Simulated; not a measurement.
Values are calculated unless marked as measured or tabulated.
The berkelium ion Bk3+, 94 electrons, occupied as [Rn] 5f8. Level of theory: scalar-relativistic Kohn-Sham, PBE, spin-polarised, spherical densities, finite nucleus; open shells are filled with parallel spins first (spin-orbit coupling, left out, can overturn this in heavy ions); Fermi nuclear charge, rms radius 5.82 fm (estimated from 0.836 A^(1/3) + 0.57 fm) (a radial shooting solver on a logarithmic mesh with Libxc functionals).

Normalised radial functions P(r) = r R(r), r in bohr:

```
   r/bohr * 5d down, o 6s up, + 6d up (the largest magnitude, 1.3, reaches the edge; | marks zero, & curves that meet)
 0.002106                             & o
 0.002451                             &  o
 0.002876                             &  o
 0.003349                             &  o
  0.00393                             &  o
 0.004575                             &  o
 0.005369                             &  o
  0.00625                             &  o
 0.007334                             &  o
 0.008538                             & o
  0.00994                             & o
  0.01166                             &o
  0.01358                             &*
  0.01594                            o+*
  0.01855                           o +*
  0.02177                          o  |+*
  0.02534                         o   |+ *
  0.02974                         o   |+ *
  0.03462                         o   |+   *
  0.04031                         o   | +   *
   0.0473                          o  | +    *
  0.05507                            o|  +     *
  0.06462                             | o+      *
  0.07523                             |  +o      *
  0.08828                             |  +  o    *
   0.1028                             |  +  o  *
   0.1206                             | +  o*
   0.1404                             +*o
   0.1635                         * o+|
   0.1918                   *  o   +  |
   0.2233               *    o    +   |
   0.2621             *        o +    |
   0.3051                *         &  |
    0.358                        *   +|   o
   0.4168                             | + *     o
   0.4891                             |    +      o  *
   0.5694                             |      +  o            *
   0.6629                             |  o   +                   *
   0.7779                       o     |    +                     *
   0.9056              o              |+                     *
    1.063        o                 +  |                *
    1.237       o             +       |           *
    1.452         o       +           |      *
     1.69              o+             |   *
    1.983              +    o         | *
    2.309              +        o     |*
    2.688                +         o  *
    3.154                   +        o*
    3.672                      +      &
    4.309                         +   &
    5.017                           + &
    5.887                            +&
    6.854                             &
    8.043                             &
    9.363                             &
```

5d down: eigenvalue -148.46 eV, 2 radial nodes at r = 0.145, 0.392 bohr, <r> = 0.787 bohr, 90 % of the charge inside 1.14 bohr. 6s up: eigenvalue -83.584 eV, 5 radial nodes at r = 0.0139, 0.0581, 0.150, 0.327, 0.702 bohr, <r> = 1.31 bohr, 90 % of the charge inside 1.86 bohr. 6d up (empty): eigenvalue -23.726 eV, 3 radial nodes at r = 0.144, 0.379, 0.954 bohr, <r> = 2.35 bohr, 90 % of the charge inside 3.47 bohr.

The calculation behind this needed 0.35 s (wall time) on one thread (processor not recorded).
